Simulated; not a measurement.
Correlation energies from several functionals, in hartree. Species: Au+ [Xe] 4f14 5d10; Cs4+ [Kr] 4d10 5s2 5p3; Mg2+ [Ne]; Db5+ [Rn] 5f14; Ca [Ar] 4s2. Calculated with a radial shooting solver on a logarithmic mesh with Libxc functionals: non-relativistic Kohn-Sham, LDA (Slater exchange, Perdew-Wang correlation), spin-polarised, spherical densities, point nucleus. Every spin shell is full or empty, so the densities are truly spherical. Functionals are evaluated on that one density, not self-consistently.

PW92: Au+ -8.1729; Cs4+ -5.0574; Mg2+ -0.81711; Db5+ -11.105; Ca -1.5762
VWN5: Au+ -8.2064; Cs4+ -5.0798; Mg2+ -0.82130; Db5+ -11.148; Ca -1.5832
Chachiyo: Au+ -8.0829; Cs4+ -4.9928; Mg2+ -0.80176; Db5+ -10.998; Ca -1.5488
PBE: Au+ -4.8143; Cs4+ -2.8079; Mg2+ -0.37332; Db5+ -6.6833; Ca -0.77263
PBEsol: Au+ -5.3864; Cs4+ -3.1777; Mg2+ -0.43975; Db5+ -7.4320; Ca -0.89957
LYP: Au+ -4.2628; Cs4+ -2.6449; Mg2+ -0.41143; Db5+ -5.6672; Ca -0.83307
P86: Au+ -5.4028; Cs4+ -3.1880; Mg2+ -0.41721; Db5+ -7.4737; Ca -0.88832
PW91: Au+ -5.1632; Cs4+ -3.0415; Mg2+ -0.41123; Db5+ -7.1523; Ca -0.84569
AM05: Au+ -7.7014; Cs4+ -4.7218; Mg2+ -0.73655; Db5+ -10.531; Ca -1.4320
OP (B88): Au+ -4.1844; Cs4+ -2.5671; Mg2+ -0.41205; Db5+ -5.6073; Ca -0.79646
SCAN: Au+ -4.8476; Cs4+ -2.8076; Mg2+ -0.36466; Db5+ -6.7389; Ca -0.77392
r2SCAN: Au+ -4.8605; Cs4+ -2.8255; Mg2+ -0.36767; Db5+ -6.7365; Ca -0.78132
B95: Au+ -5.9653; Cs4+ -3.4710; Mg2+ -0.43421; Db5+ -8.4098; Ca -0.91091

Time and hardware: 5 timed runs behind this took 0.11 to 0.36 s of wall time each (median 0.23 s), on one thread (processor not recorded).
